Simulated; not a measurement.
Breaking the In1–H2 bond in H6InN (SMILES N.[InH3]) (multiplicity 1 held, fragments rigid). Energies count from the point at 1.741 Å.
Geometry at that point (charge 0, multiplicity 1):
```xyz
8

In    -0.31955    -0.04955     0.23611
H      0.53990    -0.80254     1.55008
H     -0.72354     1.64024     0.35274
H     -1.21101    -1.05394    -0.87235
N      1.61917     0.25105    -1.19637
H      1.35600     0.69552    -2.06913
H      2.04781    -0.64206    -1.41351
H      2.31474     0.83318    -0.74269
```

Restricted levels (R-, RO-) in cc, def2 and unpolarised 6-31G sets keep to the state of the molecule at rest. Unrestricted levels (U-) break spin symmetry where that is lower. Active spaces are followed from a long bond inwards. Levels need not reach the same state.

Correlated levels freeze the cores. Filled d and f shells under p-block atoms count as core.

Codes used: the program. Each number belongs to the level named beside it. In def2 rows elements past Kr take small-core potentials, without spin–orbit coupling.

### Question
One of these levels gives 68.31 kcal/mol for the energy at R = 5.572 Å. Name it.
(A) CASSCF(2,2)/def2-TZVPP
(B) R-r2SCAN/def2-TZVPP
(C) U-PBE/def2-TZVPP
(D) R-CCSD(T)/def2-TZVPP

### Answer
A, CASSCF(2,2)/def2-TZVPP. The others give 73.96 (U-PBE/def2-TZVPP), 101.15 (R-r2SCAN/def2-TZVPP), 60.17 (R-CCSD(T)/def2-TZVPP). On a bond stretched this far, coupled cluster on a closed-shell reference ends too high or turns over, so the R-CCSD(T) value shows a failure of the method and is not the bond's true energy.

Doubts at one or more of the structures used: a spin-contaminated determinant (U-PBE/def2-TZVPP); a restricted determinant that unrestricted orbitals would lower (R-r2SCAN/def2-TZVPP, R-CCSD(T)/def2-TZVPP); other coupled-cluster roots lie near (R-CCSD(T)/def2-TZVPP); T1 above 0.05 (R-CCSD(T)/def2-TZVPP).
